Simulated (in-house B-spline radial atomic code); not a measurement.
The outermost shell (largest non-relativistic mean radius) with and without relativity; Dirac values are averaged over j. Computed with an all-electron radial atomic-structure program (B-spline basis): non-relativistic Hartree-Fock and Dirac-Hartree-Fock, averages of the configuration (point nuclei without relativity, finite nuclei with it).

For ions that NIST doesn't list, the configuration is carried over from the isoelectronic series.

```tsv
ion	configuration	outermost shell	radius non-relativistic (bohr)	radius Dirac (bohr)	radius change (%)	level non-relativistic (eV)	level Dirac (eV)	spin-orbit splitting (eV)
Sb4+	[Kr] 4d10 5s1	5s	2.0635	1.9941	-3.3615	-51.690	-53.587	-
Te4+	[Kr] 4d10 5s2	5s	1.9735	1.907	-3.3698	-54.490	-56.493	-
Sm4+	[Xe] 4f4	5p	1.5618	1.5312	-1.9583	-70.352	-71.56	4.5658
Ho4+	[Xe] 4f9	5p	1.4509	1.4115	-2.7142	-75.672	-77.672	6.3363
Os4+	[Xe] 4f14 5d4	5d	1.514	1.5337	1.3045	-56.011	-54.553	1.2944
Rn4+	[Xe] 4f14 5d10 6s2 6p2	?	?	?	?	?	?	?
Ra4+	[Xe] 4f14 5d10 6s2 6p4	?	?	?	?	?	?	?
Cf4+	[Rn] 5f8	6p	1.6478	1.5433	-6.3448	-68.081	-73.507	16.19
Db4+	[Rn] 5f14 6d1	?	?	?	?	?	?	?
Fl4+	[Rn] 5f14 6d9 7s1	7s	2.5	1.9739	-21.045	-43.087	-57.021	-
Mc4+	[Rn] 5f14 6d10 7s1	7s	2.4617	1.924	-21.84	-43.788	-58.832	-
Ts4+	[Rn] 5f14 6d10 7s2 7p1	7p	2.5326	2.3336	-7.8598	-41.475	-44.878	12.135
```

Problem. Fill in the row of Rn4+.

Solution. outermost shell: 6p; radius non-relativistic (bohr): 2.1763; radius Dirac (bohr): 2.0977; radius change (%): -3.6132; level non-relativistic (eV): -48.380; level Dirac (eV): -49.802; spin-orbit splitting (eV): 5.3028.

Problem. Fill in the row of Ra4+.

Solution. outermost shell: 6p; radius non-relativistic (bohr): 2.0124; radius Dirac (bohr): 1.9393; radius change (%): -3.6367; level non-relativistic (eV): -53.784; level Dirac (eV): -55.429; spin-orbit splitting (eV): 7.0418.

Problem. Fill in the row of Db4+.

Solution. outermost shell: 6d; radius non-relativistic (bohr): 1.9145; radius Dirac (bohr): 1.9684; radius change (%): 2.817; level non-relativistic (eV): -45.277; level Dirac (eV): -43.024; spin-orbit splitting (eV): 1.3767.

Timing: 24 timed runs behind this took 0.05 to 2.3 s of wall time each (median 0.66 s), on one thread (processor not recorded).
